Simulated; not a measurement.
The neptunium ion Np3+, 90 electrons, occupied as [Xe] 4f14 5d10 5f4 6p6 7s2 (not the ground configuration). All-electron calculation, scalar-relativistic Kohn-Sham, BLYP, spin-polarised, spherical densities, finite nucleus; open shells are filled with parallel spins first (spin-orbit coupling, left out, can overturn this in heavy ions); Fermi nuclear charge, rms radius 5.7436 fm. Program: a radial shooting solver on a logarithmic mesh with Libxc functionals.

Radial electron density D(r) = 4 pi r^2 rho(r):

r (bohr)  D(r) (e/bohr)   spin D(r)
0.002191          59.12   -0.000261
0.002551          69.05   -0.000298
0.00297           79.73   -0.000336
0.003485          91.48   -0.000372
0.004057          102.6   -0.000399
0.004761          113.7   -0.000417
0.005543          122.8   -0.000419
0.006453          129.8   -0.000404
0.007573          134.0   -0.000367
0.008816          134.6   -0.000318
0.01035           131.9   -0.000264
0.01204           127.0   -0.000232
0.01402           121.7   -0.000253
0.01645           118.4   -0.000377
0.01915           120.1   -0.000634
0.02248           129.0    -0.00108
0.02617           143.8    -0.00167
0.03046           161.7    -0.00238
0.03575           177.4    -0.00313
0.04162           183.4    -0.00364
0.04884           177.0    -0.00342
0.05686           162.2    -0.00123
0.06619           148.5     0.00586
0.07768           146.0      0.0253
0.09043           157.3      0.0661
0.1053            172.5       0.143
0.1235            175.3       0.276
0.1438            156.9       0.454
0.1688            126.9       0.669
0.1965            109.4       0.844
0.2287            113.0       0.911
0.2684            126.0       0.795
0.3125            124.5       0.511
0.3667            100.5       0.154
0.4269            70.17     -0.0202
0.497             49.55       0.187
0.5832            42.09       0.922
0.679             39.81        1.97
0.7968            34.05        3.06
0.9276            25.49        3.69
1.08              17.78        3.73
1.267             12.54        3.20
1.475             9.410        2.37
1.731             6.692        1.47
2.015             4.441       0.785
2.346             2.807       0.355
2.753             1.763       0.123
3.205             1.126      0.0299
3.761            0.6154    -0.00228
4.379            0.2738    -0.00634
5.098           0.08986    -0.00346
5.982           0.01870   -0.000998
6.964          0.002740   -0.000185
8.173         0.0002181  -0.0000183

D(r) has 4 maxima, at r = 0.00840, 0.0416, 0.117, 0.288 bohr, and minima at 0.0170, 0.0734, 0.206 bohr, inside which lie 1.84, 10.80, 30.21 electrons.

Time and hardware: the calculation behind this took 0.28 s (wall time) on one thread (processor not recorded).
